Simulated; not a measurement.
B2+, 3 electrons, occupied as [He] 2s1 (the NIST ground configuration).

Method: scalar-relativistic Kohn-Sham, OLYP, spin-polarised, spherical densities, finite nucleus; open shells are filled with parallel spins first; Fermi nuclear charge, rms radius 2.406 fm; computed with a radial shooting solver on a logarithmic mesh with Libxc functionals.

Energy parts (hartree):
total: -23.44582
kinetic: 23.40932
electron-nucleus: -51.16628
Hartree: 7.60325
exchange-correlation: -3.29211

Orbitals (lengths in bohr, moments of r in powers of bohr; <r^-3> diverges for s and p1/2):
orbital,occ.,eigenvalue (hartree),<r^-3>
1s up,1,-7.77452,-
1s down,1,-7.75614,-
2s up,1,-1.19777,-

The highest occupied level is 2s up at -32.593 eV. The electron density at the nucleus is 72.7 e/bohr^3 (large components only). The spin density at the nucleus is 2.631 e/bohr^3 (1s 0.248, 2s 2.383). Spin moment in Bohr magnetons: 1. Summed over all electrons, <r^2> = 3.359 bohr^2, which gives a Langevin (diamagnetic) susceptibility term of -2.66 x 10^-6 cm^3/mol.

Cost: the calculation behind this took 0.04 s of wall time on one thread (processor not recorded).
